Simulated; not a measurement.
System: C5H12O, net charge 0, singlet state. 
Geometry from a B3LYP-D3(BJ)/def2-TZVP optimisation:
SMILES: [C@H](C)(CCC)O
```xyz
18

C     -2.7078    -0.6533    -0.4154
C     -1.5179     0.0262     0.2558
C     -0.2222    -0.1456    -0.5323
C      0.9870     0.5091     0.1175
C      2.2368     0.4064    -0.7456
O      1.1832    -0.1391     1.3803
H     -2.5390    -1.7282    -0.5173
H     -3.6239    -0.5148     0.1617
H     -2.8814    -0.2510    -1.4169
H     -1.3770    -0.3749     1.2610
H     -1.7252     1.0950     0.3754
H     -0.3435     0.2752    -1.5357
H     -0.0050    -1.2114    -0.6603
H      0.7579     1.5707     0.2909
H      3.0943     0.8693    -0.2502
H      2.0930     0.9136    -1.7019
H      2.4782    -0.6406    -0.9389
H      1.9499     0.2533     1.8107
```

Wanted: vertical triplet-singlet gap (E(triplet) - E(singlet); each state is the SCF solution reached for its spin), in eV. Cores are frozen in MP2, double hybrids, RPA and coupled cluster. Open shells: UHF or UKS. Spin-orbit coupling is left out. Non-relativistic. 

```json
[
 {"level": "HF/aug-cc-pVDZ", "program": "unnamed code", "vertical triplet-singlet gap (eV)": "5.75"},
 {"level": "SVWN5/def2-TZVPD", "program": "unnamed code", "vertical triplet-singlet gap (eV)": "6.18"},
 {"level": "wB97X-V/def2-TZVPD", "program": "unnamed code", "vertical triplet-singlet gap (eV)": "6.83"},
 {"level": "B2PLYP/def2-TZVPD", "program": "unnamed code", "vertical triplet-singlet gap (eV)": "6.74"},
 {"level": "MP2/aug-cc-pVDZ", "program": "unnamed code", "vertical triplet-singlet gap (eV)": "7.05"},
 {"level": "MP2/aug-cc-pVTZ", "program": "unnamed code", "vertical triplet-singlet gap (eV)": "7.17"},
 {"level": "SCS-MP2/aug-cc-pVDZ", "program": "unnamed code", "vertical triplet-singlet gap (eV)": "7.03"},
 {"level": "SCS-MP2/aug-cc-pVTZ", "program": "unnamed code", "vertical triplet-singlet gap (eV)": "7.16"},
 {"level": "CCSD(T)/aug-cc-pVTZ", "program": "unnamed code", "vertical triplet-singlet gap (eV)": "6.73"}
]
```
